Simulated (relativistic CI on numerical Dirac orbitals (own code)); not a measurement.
Radial Dirac CI calculation of Re⁹⁺.

Command:

```sh
python run_levels.py task.json out
```

Input:

```
atom Re  Z=75  charge=9  electrons=66
nucleus A=187  rms_radius_fm=6.9807
hamiltonian dirac-coulomb  breit=on  qed=on  c_scale=1
orbitals kli  potential=per-configuration
slater_scale 1
correlation none
mixing on
grid step=0.0125 r_max=20.1
scf mixing=0.2 start=green max_iterations=150 tolerance=2e-08 node_fill=0.05
configurations
  [Kr] 4d10 4f14 5s2 5p4
  [Xe] 4f12
  [Kr] 4d10 4f13 5s2 5p5
end
```

Output:

```
SCF 1: [Kr] 4d10 4f14 5s2 5p4
 iter      energy (Ha)   residual   last orbital (Ha)
    1    -16532.604097   5.32e+00    -13.20882
    2    -16611.011044   3.78e+00    -10.98476
    3    -16674.920599   9.89e-01     -6.96808
    4    -16683.476907   3.69e-01     -7.44690
    5    -16682.797907   5.85e-01     -7.23721
    6    -16683.997475   1.54e-01     -6.80184
    7    -16684.062760   5.75e-02     -6.76785
    8    -16684.062425   8.56e-03     -6.71173
    9    -16684.061907   3.63e-03     -6.70192
   10    -16684.062711   4.99e-03     -6.69572
   11    -16684.062554   3.92e-03     -6.69464
   12    -16684.062030   1.07e-04     -6.68902
   13    -16684.062046   2.74e-05     -6.68907
   14    -16684.062050   1.03e-06     -6.68909
   15    -16684.062050   6.34e-08     -6.68909
   16    -16684.062050   2.82e-09     -6.68909
SCF 2: [Xe] 4f12
 iter      energy (Ha)   residual   last orbital (Ha)
    1    -16549.321122   4.98e+00    -13.20882
    2    -16618.035306   3.54e+00    -11.08259
    3    -16678.091942   7.67e-01     -7.14539
    4    -16681.922334   2.96e-01     -7.37008
    5    -16682.743732   4.08e-01     -7.54613
    6    -16683.344070   1.38e-01     -7.01377
    7    -16683.397092   5.57e-02     -6.98955
    8    -16683.396953   6.34e-03     -6.94130
    9    -16683.397016   6.00e-03     -6.93971
   10    -16683.397827   6.93e-03     -6.93362
   11    -16683.397726   6.08e-03     -6.93259
   12    -16683.397379   2.53e-05     -6.91711
      ... 6 steps not shown
SCF 3: [Kr] 4d10 4f13 5s2 5p5
 iter      energy (Ha)   residual   last orbital (Ha)
    1    -16541.286465   5.15e+00    -13.20882
    2    -16614.714252   3.66e+00    -11.03356
    3    -16676.850337   8.72e-01     -7.05531
    4    -16682.911848   2.93e-01     -7.39082
    5    -16682.926493   5.05e-01     -7.44217
    6    -16683.777684   1.50e-01     -6.90662
    7    -16683.841581   5.78e-02     -6.87877
    8    -16683.841243   6.11e-03     -6.82415
    9    -16683.841308   5.70e-03     -6.82234
   10    -16683.842137   6.80e-03     -6.81369
   11    -16683.842022   6.08e-03     -6.81335
   12    -16683.841468   2.13e-05     -6.80163
   13    -16683.841463   2.55e-05     -6.80161
   14    -16683.841466   1.65e-06     -6.80165
   15    -16683.841465   5.47e-07     -6.80165
   16    -16683.841465   1.27e-07     -6.80165
   17    -16683.841465   3.73e-08     -6.80165
   18    -16683.841465   2.31e-09     -6.80165
orbital energies (Ha): 4p3/2 -21.2721  4d3/2 -15.2484  4d5/2 -14.7553  5s -8.3661  4f5/2 -7.1396  4f7/2 -7.0451  5p1/2 -7.1775  5p3/2 -6.6891
configuration averages (Ha): Dirac-Coulomb, Breit, QED
  4f14 5p4                    -16684.062050   17.992223   12.226996
  4f12 5p6                    -16683.397375   18.017892   12.230916
  4f13 5p5                    -16683.841465   18.004664   12.228889
levels: no., configuration, term, J, E (cm-1), weight
   1 4f14 5p4               3P   2                0.0  0.74
   2 4f14 5p4               1S   0            27725.9  0.53
   3 4f13 5p5               3F   4            76333.1  0.80
   4 4f13 5p5               1F   3            77453.0  0.57
   5 4f13 5p5               3G   5            81951.2  1.00
   6 4f13 5p5               1D   2            90100.8  0.51
   7 4f13 5p5               3F   3            93902.5  0.61
   8 4f14 5p4               3P   1            98745.4  1.00
   9 4f13 5p5               3D   2           100746.3  0.58
  10 4f13 5p5               3G   4           107923.1  0.53
  11 4f13 5p5               3D   1           110317.4  1.00
  12 4f14 5p4               1D   2           119010.9  0.63
  13 4f13 5p5               3D   3           191179.6  0.63
  14 4f12 5p6               3H   6           193382.9  0.99
lowest total energy -16654.187030 Ha
end: converged
```

Against the reference input this run has: SCF mixing 0.2, nuclear radius 6.9807 fm. The reference run ends at -16655.686472 Ha with Breit and QED terms. With a changed speed of light or nuclear radius the levels are not those of the real ion, and the QED model is not rescaled.

Levels that differ in their count of f electrons can be misplaced by tens of thousands of cm⁻¹.
